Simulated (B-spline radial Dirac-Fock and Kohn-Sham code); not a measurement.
**X-ray scattering factor of No⁶⁴⁺**

System: No⁶⁴⁺ in the configuration [Kr] 4d2.

Input of the calculation (task.json; shells as n, l, electrons):

```json
{"items": [{
  "Z": 102,
  "q": 64,
  "cfg": [[1, 0, 2], [2, 0, 2], [2, 1, 6], [3, 0, 2], [3, 1, 6], [3, 2, 10], [4, 0, 2], [4, 1, 6], [4, 2, 2]],
  "A": 259,
  "rrms": 5.8989,
  "do": ["scatter"],
  "s": [0.0, 0.04, 0.06, 0.07, 0.09, 0.11, 0.13, 0.16, 0.2, 0.25, 0.31, 0.39, 0.48, 0.6, 0.74, 0.92, 1.14, 1.42, 1.76, 2.18, 2.71, 3.36, 4.17],
  "pz": [0, 0.1, 0.2, 0.3, 0.4, 0.5, 0.6, 0.8, 1.0, 1.2, 1.4, 1.6, 1.8, 2.0, 2.5, 3.0, 4.0, 5.0, 7.0, 10.0, 15.0, 20.0, 30.0, 40.0, 60.0, 100.0],
  "hv_scatter": [1000, 5000, 8047.8, 17479.3, 20000, 50000, 100000, 200000]
}]}
```

Launch: `python xray_run.py task.json out`

The computed values come from a B-spline atomic structure program: Dirac-Fock orbitals of the configuration average with a finite nucleus. f₀ is the Fourier transform of the spherical electron density, S the Waller-Hartree incoherent function, and s = sin θ/λ.

```
s (Å⁻¹)      f₀       S
      0  38.000   0.000
   0.04  37.987   0.012
   0.06  37.971   0.028
   0.07  37.960   0.038
   0.09  37.934   0.063
   0.11  37.901   0.094
   0.13  37.862   0.130
   0.16  37.791   0.197
    0.2  37.675   0.306
   0.25  37.494   0.475
   0.31  37.227   0.723
   0.39  36.790   1.124
   0.48  36.193   1.660
    0.6  35.243   2.493
   0.74  33.946   3.590
   0.92  32.056   5.116
   1.14  29.552   7.033
   1.42  26.325   9.399
   1.76  22.716  12.046
   2.18  19.065  14.925
   2.71  15.698  17.913
   3.36  12.749  20.753
   4.17   9.910  23.572
```

f₀ starts at the number of electrons, 38, and has fallen to half at s ≈ 2.19 Å⁻¹. The sum of ⟨r²⟩ over the electrons is 1.111 bohr².
